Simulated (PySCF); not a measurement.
Orbital gap (eV) of eight silicon and germanium compounds: PBE beside r2SCAN, computed with PySCF for isolated molecules in the bases named; differences from unrounded values. The eight are the first of their class met in an unordered collection, after screening for sound electronic states; none was chosen by its value. Each molecule has one DFT geometry for both levels.

```tsv
molecule	basis	r2SCAN
C2H5FO2Si, SMILES C[Si@H](F)C(=O)O	def2-TZVP	4.98
Se(SiH3)(OSiH3) (H6OSeSi2), SMILES [SiH3]O[Se][SiH3]	def2-TZVP	3.33
ClH₆NSSi₂, SMILES N[SiH2]S[SiH2]Cl	def2-TZVP	5.81
C2H7ClSi2, SMILES C1[SiH2][Si@H](Cl)C1	def2-TZVP	5.74
C5H12Si, SMILES [SiH3]C1(C)CCC1	def2-TZVP	7.06
Ge(SiH3)2 (GeH6Si2), SMILES [SiH3][Ge][SiH3] (connectivity only; charge and spin as stated), neutral, multiplicity 1	def2-TZVPD	1.71
C3H5ClOSi, SMILES C1=CC[Si@@H](Cl)O1	def2-TZVP	5.36
CH8N2Si3, SMILES C1=N[SiH2][SiH2]N[SiH2]1	def2-TZVP	3.14
```

**Question.** Estimate the PBE values and say how PBE differs from r2SCAN over the set. (Estimate from the structure and the level; the computed values follow.)

**Answer.** 
| molecule | PBE | difference |
|---|---|---|
| C2H5FO2Si, SMILES C[Si@H](F)C(=O)O | 4.51 | -0.47 |
| Se(SiH3)(OSiH3) (H6OSeSi2), SMILES [SiH3]O[Se][SiH3] | 2.91 | -0.42 |
| ClH₆NSSi₂, SMILES N[SiH2]S[SiH2]Cl | 5.19 | -0.63 |
| C2H7ClSi2, SMILES C1[SiH2][Si@H](Cl)C1 | 5.22 | -0.53 |
| C5H12Si, SMILES [SiH3]C1(C)CCC1 | 6.41 | -0.65 |
| Ge(SiH3)2 (GeH6Si2), SMILES [SiH3][Ge][SiH3] (connectivity only; charge and spin as stated), neutral, multiplicity 1 | 1.43 | -0.29 |
| C3H5ClOSi, SMILES C1=CC[Si@@H](Cl)O1 | 4.90 | -0.46 |
| CH8N2Si3, SMILES C1=N[SiH2][SiH2]N[SiH2]1 | 2.77 | -0.37 |
PBE lies below r2SCAN in 8 and above it in 0 of the eight; the mean signed difference is -0.48 and the largest -0.65 eV.
